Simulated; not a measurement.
A nudged elastic band was laid between two geometries of C₂H₈FGeN (13 atoms, charge 0, multiplicity 1).

All numbers below come from RKS B3LYP-D4/def2-SVP.

| Quantity | Value |
| --- | --- |
| movable images | 9 |
| climbing image | yes |
| spring | 5.0 eV/Å² |
| optimiser | quadratic models (default) |
| start path | through a guess of the saddle point |
| force threshold | 0.03 eV/Å |
| iteration limit | 60 |
| end points | relaxed |

Initial state:

```xyz
13
Properties=species:S:1:pos:R:3
C -1.687 -0.534 0.114
Ge 0.203 -0.253 0.529
N 1.158 -1.536 -0.397
C 0.661 1.607 -0.013
F 0.328 1.748 -1.360
H -2.325 0.082 0.766
H -1.957 -1.592 0.245
H -1.876 -0.242 -0.931
H 0.538 -0.440 2.028
H 0.982 -1.537 -1.400
H 2.165 -1.516 -0.251
H 1.737 1.824 0.112
H 0.094 2.353 0.573
```

Final state:

```xyz
13
Properties=species:S:1:pos:R:3
C -1.653 -0.369 0.361
Ge 0.074 0.112 1.322
N 1.136 -1.240 -0.053
C 0.585 1.579 -0.047
F 0.550 1.099 -1.383
H -2.437 0.332 0.699
H -1.996 -1.383 0.626
H -1.572 -0.282 -0.735
H 0.680 -2.150 -0.128
H 1.063 -0.750 -0.954
H 2.120 -1.389 0.172
H 1.599 1.985 0.117
H -0.128 2.421 0.018
```

Question: What changes between the two ends?

Answer: Bonds broken: Ge2–H9. Bonds formed: N3–H9.

Question: What energy profile does the band end with?

Answer: It converged. The highest image is number 4 of 0 to 10, 2.49 eV above the first end and 2.20 eV above the last; the last end lies 0.28 eV above the first. Neighbouring images differ by up to 1.4 eV, so the band resolves the path poorly. A vibrational analysis at the climbing image gives one clearly imaginary mode, 1407i cm⁻¹: a first-order saddle point. The orbitals stay closed-shell, which can raise the energy where a bond breaks towards radicals; this wasn't checked here.

```tsv
image	path coordinate (Å)	energy (eV)	Ge2–H9 (Å)	N3–H9 (Å)
0	0.00	0.00	1.55	2.73
1	0.49	0.04	1.55	2.68
2	0.97	0.43	1.54	2.40
3	1.46	1.52	1.54	1.97
4	1.94	2.49	1.65	1.49
5	2.52	1.04	2.08	1.05
6	3.10	0.52	2.60	1.02
7	3.68	0.42	2.75	1.02
8	4.26	0.36	2.78	1.02
9	4.85	0.30	2.78	1.02
10	5.43	0.28	2.75	1.02
```

Question: What is the geometry of the highest image?

Answer: 
```xyz
13
Properties=species:S:1:pos:R:3
C -1.698 -0.418 0.097
Ge 0.099 -0.045 0.828
N 1.187 -1.425 -0.164
C 0.600 1.725 0.016
F 0.234 1.729 -1.326
H -2.468 0.149 0.642
H -1.932 -1.490 0.182
H -1.716 -0.116 -0.962
H 0.968 -1.359 1.311
H 0.804 -2.021 -0.902
H 2.171 -1.216 -0.331
H 1.687 1.900 0.090
H 0.082 2.553 0.533
```

The band took 14 iterations and about 10 core-minutes.

The run took 5.1 min on 2 threads of Intel(R) Xeon(R) 6975P-C (Granite Rapids), with other jobs on the host, peak memory 0.35 GiB.
